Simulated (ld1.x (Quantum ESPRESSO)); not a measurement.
# How hard is this zirconium TM potential?

```json
{
  "Element": "zirconium (Zr)",
  "Generator": "ld1.x (Quantum ESPRESSO) 7.5",
  "Type": "norm-conserving Troullier–Martins (Kleinman–Bylander form)",
  "Functional": "PBE",
  "Relativity": "scalar-relativistic",
  "Frozen core": "[Kr]",
  "Valence charge": "4",
  "Reference configuration": "4d2 5s1.5 5p0.5",
  "Partial waves": "5p (bound): rc 2.95 bohr; 4d (bound): rc 2.35 bohr; 5s (bound): rc 2.25 bohr",
  "Local potential": "the s channel",
  "Core correction": "none"
}
```

The pseudo-atom Hamiltonian at the reference potential is diagonalised in spherical Bessel functions j_l(qr) that vanish at 20 bohr, with q² up to the cutoff. All-electron valence levels (Ry): 5p -0.1302, 4d -0.3044, 5s -0.3538.

Question: How do the lowest levels (Ry) of each channel move with the cutoff, and are there ghosts?

Answer:

```csv
cutoff (Ry),p #1,p #2,d #1,s #1,f #1,f #2,Σ f·Δε (mRy)
8,-0.1270,0.0288,-0.0453,-0.3283,0.0867,0.2012,558.1
10,-0.1290,0.0283,-0.0930,-0.3391,0.0867,0.2012,445.5
12,-0.1299,0.0281,-0.1596,-0.3476,0.0867,0.2012,298.9
15,-0.1300,0.0280,-0.2214,-0.3517,0.0867,0.2011,169.3
18,-0.1301,0.0280,-0.2769,-0.3526,0.0867,0.2011,56.9
21,-0.1301,0.0280,-0.2933,-0.3527,0.0867,0.2011,23.9
30,-0.1302,0.0280,-0.3039,-0.3532,0.0867,0.2011,2.0
35,-0.1302,0.0280,-0.3043,-0.3532,0.0867,0.2011,1.0
40,-0.1302,0.0280,-0.3043,-0.3534,0.0867,0.2011,0.7
45,-0.1302,0.0280,-0.3044,-0.3536,0.0867,0.2011,0.5
50,-0.1302,0.0280,-0.3044,-0.3536,0.0867,0.2011,0.4
400,-0.1302,0.0280,-0.3044,-0.3538,0.0867,0.2011,0.0
```

Result: no extra level below or beside the all-electron valence levels (p, d, s, f tested); 10 mRy is reached at 25 Ry and 1 mRy at 40 Ry.

Timing: the run behind this needed 3.4 s on one thread (processor not recorded).
